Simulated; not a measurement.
# Molecular dynamics, step by step

C$_{2}$H$_{8}$BN, closed shell, HF/def2-SVPD. Settings (timestep in fs, temperature in K; T counts 30 degrees of freedom):

```yaml
hamiltonian: {xc: hf}
md: {n_steps: 80, timestep: 1.0, temperature: 700, ensemble: nvt_nose_hoover, seed: 89, initial_velocities: maxwell_boltzmann}
```

Start, the saddle point found with PBE0-D4 in triple zeta (not stationary at another level):

```
12
angstrom
B -0.4819 -0.4924 0.2020
C 0.9300 -1.5306 0.6708
N -0.0172 0.6599 -0.2825
C -0.6903 1.8158 -0.7885
H 0.9080 -0.3441 0.1632
H -1.4913 -1.0908 0.4401
H 0.7268 -2.4089 0.0604
H 0.6973 -1.6991 1.7208
H 2.0135 -1.3464 0.6113
H -0.4187 2.7044 -0.2088
H -0.3919 2.0127 -1.8235
H -1.7844 1.7195 -0.7653
```

```csv
step,time (fs),potential energy less the start (meV),kinetic energy (meV),T (K)
0,0.00,0.0,904.8,700
5,5.00,392.8,528.2,409
10,10.00,178.1,728.9,564
15,15.00,240.6,692.2,536
20,20.00,-216.5,1155.7,894
25,25.00,-630.4,1576.2,1219
30,30.00,-1166.7,2117.5,1638
35,35.00,-1299.6,2228.8,1724
40,40.00,-1720.1,2607.8,2017
45,45.00,-1892.2,2711.8,2098
50,50.00,-2082.0,2797.4,2164
55,55.00,-2421.8,3004.5,2324
60,60.00,-2451.3,2862.8,2215
65,65.00,-2618.8,2850.4,2205
70,70.00,-2591.5,2631.7,2036
75,75.00,-2536.0,2396.5,1854
80,80.00,-2500.1,2204.6,1706
```

Step 30, positions (Å) and forces (eV/Å):

| atom | x | y | z | Fx | Fy | Fz |
| --- | --- | --- | --- | --- | --- | --- |
| B1 | -0.712 | -0.338 | 0.160 | -1.091 | -0.491 | 1.003 |
| C2 | 1.191 | -1.672 | 0.762 | 0.353 | -0.689 | 1.634 |
| N3 | -0.159 | 0.681 | -0.267 | 0.054 | 1.171 | -0.490 |
| C4 | -0.650 | 1.868 | -0.886 | 4.944 | -1.183 | -1.621 |
| H5 | 0.735 | -0.958 | 1.499 | 1.104 | -0.821 | -0.561 |
| H6 | -1.398 | -1.124 | 0.672 | -0.320 | -0.296 | -0.150 |
| H7 | 0.589 | -1.659 | -0.132 | 0.283 | -0.746 | -0.320 |
| H8 | 1.202 | -2.698 | 1.237 | -0.004 | 1.127 | -0.733 |
| H9 | 2.199 | -1.355 | 0.460 | -0.334 | -0.019 | 0.373 |
| H10 | -0.292 | 2.755 | -0.438 | 0.737 | 1.029 | 0.566 |
| H11 | -0.311 | 1.827 | -1.940 | -0.353 | 0.530 | 0.421 |
| H12 | -1.630 | 1.867 | -0.839 | -5.373 | 0.387 | -0.121 |

Last step (80):

```xyz
12
angstrom
B -1.4143 0.2112 0.1297
C 2.4274 -2.8832 1.3249
N -1.2368 1.1987 -0.5608
C -0.5137 2.2546 -1.1968
H 2.3016 -3.9006 1.7314
H -1.5004 -0.7418 0.7994
H 1.4562 -2.4296 1.2688
H 2.7802 -2.7804 0.2938
H 3.0305 -2.3403 2.0537
H 0.2472 2.6062 -0.5222
H 0.0016 1.8314 -2.1444
H -1.0578 3.1573 -1.5678
```

The run took about 89 s on 4 CPU threads of an Intel Xeon 6975P-C (shared host).
